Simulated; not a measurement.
Geometry (Å), basis def2-TZVPP:
```xyz
4

Sb     0.07980     0.06387     0.02721
F     -1.36203    -1.09010    -0.46434
F     -0.74204     1.85001     0.17766
F      1.65187    -1.12182     0.13252
```

Output of a run of the program:

```
WARN dft: RAYON_NUM_THREADS=1 ignored (pool sized by the plan → 1); use --threads N
Functional definition: HF
integrals: 0.49 GiB planned
1085 factors; integrals over basis functions are off by at most 8.9e-4 eV
mean field: 0.59 GiB planned
mean field evaluation 1: about -14627.3110 eV, gradient 3.2e1 eV
mean field evaluation 2: about -14627.3228 eV, gradient 3.2e1 eV
mean field evaluation 4: about -14631.0163 eV, gradient 2.4e0 eV
mean field evaluation 8: about -14631.0960 eV, gradient 2.9e-1 eV
mean field evaluation 16: about -14629.4205 eV, gradient 2.5e1 eV
mean field evaluation 32: about -14627.3698 eV, gradient 2.0e-2 eV
mean field -14631.09862401 eV, -537.6829571175 hartree, gradient 1.6e-6 eV, S^2 2.037477; 0 other end points of the search recorded, 0 dependent functions left out
12 core orbitals not correlated
reference -14631.09862401 eV, -537.6829571175 hartree; 14, 12 occupied and 117, 119 virtual orbitals, 1085 factors
second order -23.47539141 eV of doubles, -0.00000000 eV of singles
coupled cluster: 1.14 GiB planned
cycle   1  -22.74303024 eV  change    7.3e-1 eV  update   1.3e-1
cycle   2  -23.30815781 eV  change   -5.7e-1 eV  update   4.5e-2
cycle   3  -23.46860286 eV  change   -1.6e-1 eV  update   2.3e-2
cycle   4  -23.45752681 eV  change    1.1e-2 eV  update   6.9e-3
cycle   5  -23.45070113 eV  change    6.8e-3 eV  update   3.1e-3
cycle   6  -23.45247199 eV  change   -1.8e-3 eV  update   1.2e-3
cycle   7  -23.45292654 eV  change   -4.5e-4 eV  update   6.5e-4
cycle   8  -23.45273630 eV  change    1.9e-4 eV  update   2.9e-4
cycle   9  -23.45276724 eV  change   -3.1e-5 eV  update   1.8e-4
cycle  10  -23.45276960 eV  change   -2.4e-6 eV  update   6.8e-5
cycle  11  -23.45273623 eV  change    3.3e-5 eV  update   3.8e-5
cycle  12  -23.45279103 eV  change   -5.5e-5 eV  update   2.0e-5
cycle  13  -23.45277514 eV  change    1.6e-5 eV  update   8.3e-6
perturbative correction -0.77999244 eV, -0.0286641934 hartree
Total energy: -14655.33139159 eV, -538.5734949004 hartree
```

Q: Write an input that produces this run.

A: The 14 and 12 occupied orbitals and S^2 near 2 mark a triplet: an excited state of SbF3, here at a planar geometry (the ground state is a pyramidal singlet). The input is not unique; one that fits is 
Input:
```yaml
crystal:
  periodic: [false, false, false]
  atoms:
    - {symbol: Sb, position_ang: [0.07980027, 0.06386829, 0.02720555]}
    - {symbol: F, position_ang: [-1.36203063, -1.09010362, -0.46434421]}
    - {symbol: F, position_ang: [-0.74203676, 1.85000802, 0.17766240]}
    - {symbol: F, position_ang: [1.65186583, -1.12182472, 0.13251701]}
basis:
  gaussian:
    orbitals: def2-TZVPP
magnetization: {spin_polarized: true, initial_magnetization: 2}
correlation: {method: ccsd_t, electrons: outside_noble_gas}
```
